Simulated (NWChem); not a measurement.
```
               SMILES          formula       geometry optimised at
-  ------------------  ---------------  --------------------------
A              OB(F)I            BHOIF               PBE0/def2-SVP
B  Cl[Si@H]1OC[SiH2]1        CH5ClOSi2  B3LYP/6-31G* (spherical d)
C       [CH3][Sn][OH]  CH4OSn, singlet               PBE0/def2-SVP
D              I[Se]I             SeI2               PBE0/def2-SVP
```

Question: Rank by dipole moment, lowest first, as NWChem gives it at N12/def2-SVP; def2 core potentials past Kr. Flexible species stand in one conformer each, which need not be the lowest.

Answer: D (0.16 D), C (1.48 D), A (1.99 D), B (2.29 D)
